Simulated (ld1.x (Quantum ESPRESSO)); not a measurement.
Logarithmic derivatives: Np (Z = 93), PAW

Np, PAW, made with ld1.x (Quantum ESPRESSO) 7.5 (PBE, non-relativistic). Core [Xe] 4f14 5d10, reference 5f4 6s2 6p6 6d1 7s1.75 7p0.25. Waves: 6s (bound): rcut 2.15, rcutus 2.50 bohr; 7s (bound): rcut 2.15, rcutus 2.50 bohr; 6p (bound): rcut 2.40, rcutus 2.85 bohr; 7p (bound): rcut 2.40, rcutus 2.85 bohr; 6d (bound): rcut 2.90, rcutus 3.75 bohr; 6d channel at 0.1 Ry: rcut 2.90, rcutus 3.75 bohr; 5f (bound): rcut 0.75, rcutus 1.00 bohr; 5f channel at -0.3 Ry: rcut 0.75, rcutus 1.00 bohr. Local part: all-electron potential smoothed inside 2.60 bohr (lloc = -1). Core correction: a·sin(br)/r model core inside 0.90 bohr. Augmentation charge: PSQ, inside the norm-conserving radii.

The phase is arctan(r·u′/u) with u = r·R(r), unwrapped; energies in Ry, scanned from -5 to 5 Ry. A pole is an energy at which the radial function vanishes at the test radius. The pseudo phase is shifted by a multiple of π to meet the all-electron one at the reference energy, and phase errors are pseudo minus all-electron; the curves can meet again beyond the range given. Levels narrower than the energy grid can be missing from the lists of poles.

```
channel  radius (bohr)  reference energy (Ry)  poles, all-electron      poles, pseudo  unbroken range about the reference energy with phases within 0.05 rad  phase error 1 Ry above the reference energy (rad)
      p           4.05                  -0.11          -1.67, 1.48        -1.67, 1.49                                                              below 3.0                                             +0.001
      d           4.05                  -0.29          -0.06, 2.83  -0.06, 0.87, 4.65                                                              below 0.6                                             -0.207
      f           4.05                  -0.84          -0.82, 1.75        -0.82, 1.75                                                              below 3.1                                             +0.000
```

The ghost test of this file was not conclusive. Its overlap operator is not positive definite in a basis up to 400 Ry (lowest eigenvalue s -5.46, p -0.03), so the file is unfit for use: the generalised eigenproblem breaks down once the basis is large enough, and its test numbers describe a broken file.

Phases in the d channel:

```json
{"E (Ry)": "-5.00", "all-electron": "1.458", "pseudo": "1.458"}
{"E (Ry)": "-4.74", "all-electron": "1.455", "pseudo": "1.455"}
{"E (Ry)": "-4.48", "all-electron": "1.452", "pseudo": "1.451"}
{"E (Ry)": "-4.22", "all-electron": "1.448", "pseudo": "1.448"}
{"E (Ry)": "-3.96", "all-electron": "1.444", "pseudo": "1.443"}
{"E (Ry)": "-3.70", "all-electron": "1.439", "pseudo": "1.439"}
{"E (Ry)": "-3.44", "all-electron": "1.434", "pseudo": "1.433"}
{"E (Ry)": "-3.18", "all-electron": "1.428", "pseudo": "1.427"}
{"E (Ry)": "-2.92", "all-electron": "1.421", "pseudo": "1.421"}
{"E (Ry)": "-2.66", "all-electron": "1.414", "pseudo": "1.413"}
{"E (Ry)": "-2.40", "all-electron": "1.405", "pseudo": "1.403"}
{"E (Ry)": "-2.14", "all-electron": "1.393", "pseudo": "1.392"}
{"E (Ry)": "-1.88", "all-electron": "1.379", "pseudo": "1.378"}
{"E (Ry)": "-1.62", "all-electron": "1.361", "pseudo": "1.360"}
{"E (Ry)": "-1.36", "all-electron": "1.337", "pseudo": "1.335"}
{"E (Ry)": "-1.10", "all-electron": "1.299", "pseudo": "1.297"}
{"E (Ry)": "-0.84", "all-electron": "1.228", "pseudo": "1.226"}
{"E (Ry)": "-0.58", "all-electron": "1.020", "pseudo": "1.018"}
{"E (Ry)": "-0.32", "all-electron": "-0.800", "pseudo": "-0.800"}
{"E (Ry)": "-0.06", "all-electron": "-1.570", "pseudo": "-1.570"}
{"E (Ry)": "0.20", "all-electron": "-1.722", "pseudo": "-1.722"}
{"E (Ry)": "0.46", "all-electron": "-1.833", "pseudo": "-1.841"}
{"E (Ry)": "0.72", "all-electron": "-1.991", "pseudo": "-2.240"}
{"E (Ry)": "0.98", "all-electron": "-2.368", "pseudo": "-4.965"}
{"E (Ry)": "1.24", "all-electron": "-3.463", "pseudo": "-5.292"}
{"E (Ry)": "1.50", "all-electron": "-4.222", "pseudo": "-5.971"}
{"E (Ry)": "1.76", "all-electron": "-4.461", "pseudo": "-6.960"}
{"E (Ry)": "2.02", "all-electron": "-4.568", "pseudo": "-7.389"}
{"E (Ry)": "2.28", "all-electron": "-4.631", "pseudo": "-7.562"}
{"E (Ry)": "2.54", "all-electron": "-4.674", "pseudo": "-7.652"}
{"E (Ry)": "2.80", "all-electron": "-4.708", "pseudo": "-7.708"}
{"E (Ry)": "3.06", "all-electron": "-4.738", "pseudo": "-7.746"}
{"E (Ry)": "3.32", "all-electron": "-4.767", "pseudo": "-7.774"}
{"E (Ry)": "3.58", "all-electron": "-4.798", "pseudo": "-7.796"}
{"E (Ry)": "3.84", "all-electron": "-4.837", "pseudo": "-7.813"}
{"E (Ry)": "4.10", "all-electron": "-4.890", "pseudo": "-7.828"}
{"E (Ry)": "4.36", "all-electron": "-4.979", "pseudo": "-7.841"}
{"E (Ry)": "4.62", "all-electron": "-5.183", "pseudo": "-7.853"}
{"E (Ry)": "4.88", "all-electron": "-5.940", "pseudo": "-7.863"}
```

Run time: the run behind this took 2.6 s of wall time on one thread (processor not recorded).
